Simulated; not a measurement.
Question: All-electron atom: Cn6+ in [Hg] 5f14 6p5 6d7 (not the ground configuration). Calculated with a radial shooting solver on a logarithmic mesh with Libxc functionals: scalar-relativistic Kohn-Sham, BLYP, spin-polarised, spherical densities, finite nucleus; open shells are filled with parallel spins first (spin-orbit coupling, left out, can overturn this in heavy ions); Fermi nuclear charge, rms radius 6.07 fm (estimated from 0.836 A^(1/3) + 0.57 fm). Some entries of the table are withheld. Estimate them.

| orbital | occ. | eigenvalue (hartree) | <r> (bohr) | <r^2> (bohr^2) |
|---|---|---|---|---|
| 1s up | 1 | -7064.840 | 0.009809 | 0.0001406 |
| 1s down | 1 | -7064.837 | 0.009809 | 0.0001406 |
| 2s up | 1 | -1440.418 | 0.04119 | 0.002044 |
| 2s down | 1 | -1440.410 | 0.04119 | 0.002044 |
| 2p up | 3 | -1083.155 | 0.04155 | 0.002130 |
| 2p down | 3 | -1083.147 | 0.04155 | 0.002130 |
| 3s up | 1 | -387.9978 | 0.1076 | 0.01331 |
| 3s down | 1 | -387.9933 | 0.1076 | 0.01331 |
| 3p up | 3 | -292.6909 | 0.1173 | 0.01600 |
| 3p down | 3 | -292.6864 | 0.1173 | 0.01600 |
| 3d up | 5 | -234.7577 | 0.1083 | 0.01368 |
| 3d down | 5 | -234.7515 | 0.1083 | 0.01368 |
| 4s up | 1 | -112.7325 | 0.2295 | 0.05948 |
| 4s down | 1 | -112.7245 | 0.2295 | 0.05948 |
| 4p up | 3 | -81.89689 | 0.2577 | 0.07542 |
| 4p down | 3 | -81.88951 | 0.2577 | 0.07542 |
| 4d up | 5 | -59.85932 | 0.2662 | 0.08140 |
| 4d down | 5 | -59.85092 | 0.2662 | 0.08139 |
| 4f up | 7 | -39.39529 | 0.2527 | 0.07360 |
| 4f down | 7 | -39.38722 | 0.2527 | 0.07359 |
| 5s up | 1 | -31.29345 | 0.4529 | 0.2294 |
| 5s down | 1 | -31.27576 | 0.4529 | 0.2294 |
| 5p up | 3 | -21.03028 | 0.5244 | 0.3085 |
| 5p down | 3 | -21.01452 | 0.5244 | 0.3084 |
| 5d up | 5 | -13.01160 | 0.5917 | 0.3963 |
| 5d down | 5 | -12.99439 | 0.5912 | 0.3955 |
| 6s up | 1 | -7.98266 | 0.9216 | 0.9444 |
| 6s down | 1 | -7.91782 | 0.9179 | 0.9370 |
| 5f up | 7 | -5.67836 | 0.7057 | (1) |
| 5f down | 7 | -5.64814 | 0.7026 | (2) |
| 6p up | 3 | -5.18313 | 1.135 | (3) |
| 6p down | 2 | -5.08606 | 1.132 | (4) |
| 6d up | 5 | -3.02498 | 1.463 | 2.398 |
| 6d down | 2 | -2.92207 | 1.473 | 2.437 |

Answer: 
(1) 5f up <r^2> (bohr^2): 0.5776
(2) 5f down <r^2> (bohr^2): 0.5719
(3) 6p up <r^2> (bohr^2): 1.435
(4) 6p down <r^2> (bohr^2): 1.428

The calculation behind this took 0.47 s on one thread (processor not recorded).
